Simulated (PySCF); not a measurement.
## A series of derivatives of N-Methylpropionamide

Parent skeleton `[CH3:1][CH2:2][C:3](=[O:4])[NH:5][CH3:6]`; one hydrogen on atom 1 is replaced by X. Hydrogens on one atom are averaged.

[PySCF 2.14: GFN2-xTB geometry; GIAO PBE0/pcSseg-1 shieldings; in vacuum; equivalent nuclei averaged; relativity neglected; single conformer]

δ = σ(ref) − σ, references computed at the same level: ¹³C (σ = 186.93 ppm), ¹H (σ = 31.72 ppm) vs TMS; H2O for ¹⁷O (σ = 336.08 ppm); ¹⁵N (σ = 267.73 ppm) vs NH3.

Parent (X = H): C1 10.4, C2 30.7, C3 172.2, O4 396.8, N5 118.8, C6 26.2, H(C1) 1.14, H(C2) 2.01, H(C6) 3.14 ppm. Effects are Δδ = δ(X) − δ(H), positive for deshielding.

Q: Give Δδ (ppm) for X = OiPr, CHF2, isopropenyl.

A: 
| X | SMILES | C1 | C2 | C3 | O4 | N5 | C6 | H(C1) | H(C2) | H(C6) |
| --- | --- | --- | --- | --- | --- | --- | --- | --- | --- | --- |
| OiPr | CNC(=O)CCOC(C)C | +59.5 | +10.3 | -0.4 | +9.8 | +1.5 | -0.9 | +2.53 | +0.33 | -0.12 |
| CHF2 | CNC(=O)CCC(F)F | +22.8 | -0.1 | -0.4 | -2.4 | +2.2 | +0.4 | +0.89 | +0.22 | +0.03 |
| isopropenyl | C=C(C)CCC(=O)NC | +26.6 | +8.6 | -0.3 | +0.9 | +0.1 | +0.1 | +1.24 | +0.09 | +0.01 |

Q: Which position responds most, and to which substituents?

A: C1: from +22.8 ppm with CHF2 to +59.5 ppm with OiPr.

Unscaled 17O shifts of doubly bonded oxygen tend to come out too high, by tens of ppm or more. Experimental scales use liquid or dissolved standards, which lie at an offset from isolated H2O (liquid H2O: subtract about 36 ppm) and NH3 (liquid NH3: subtract about 20 ppm).

Time and hardware: 4 timed runs behind this (PBE0/pcSseg-1 NMR shielding; inputs of 15 to 25 atoms) took 16 to 71 s of wall time each, on one thread of Arm Neoverse V1 (where recorded). Some hosts were shared with other jobs.
